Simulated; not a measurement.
Problem. Valence configurations of neutral neptunium (all share [Rn]). All-electron calculation, scalar-relativistic Kohn-Sham, LDA (Slater exchange, Perdew-Wang correlation), spin-polarised, spherical densities, finite nucleus; open shells are filled with parallel spins first (spin-orbit coupling, left out, can overturn this in heavy ions); Fermi nuclear charge, rms radius 5.7436 fm. Program: a radial shooting solver on a logarithmic mesh with Libxc functionals. Order these by energy: 5f4 6d1 7s2; 5f4 6d1 7p2; 5f3.5 6d1.5 7s2; 5f3 6d3 7s1; 5f4 6d1 7s1 7p1; 5f4 6d3; 5f5 6d1 7s1; 5f4.5 6d0.5 7s2; 5f4 7s2 7p1.

Solution. From the lowest, in eV above it: 5f4.5 6d0.5 7s2 0.000; 5f4 6d1 7s2 0.964; 5f5 6d1 7s1 1.095; 5f3.5 6d1.5 7s2 2.468; 5f4 7s2 7p1 2.817; 5f4 6d1 7s1 7p1 3.444; 5f4 6d3 4.190; 5f3 6d3 7s1 4.934; 5f4 6d1 7p2 7.180. NIST lists [Rn] 5f4 6d1 7s2 as the ground configuration; this level of theory puts 5f4.5 6d0.5 7s2 lower, by 0.964 eV. The energies are those of spherical high-spin densities, not of single terms. No valid solution was reached for [Rn] 5f6 6d1.

Time and hardware: 10 timed runs behind this (1 unconverged or failed) lasted 0.33 to 3.5 s of wall time each (median 0.34 s), on one thread (processor not recorded).
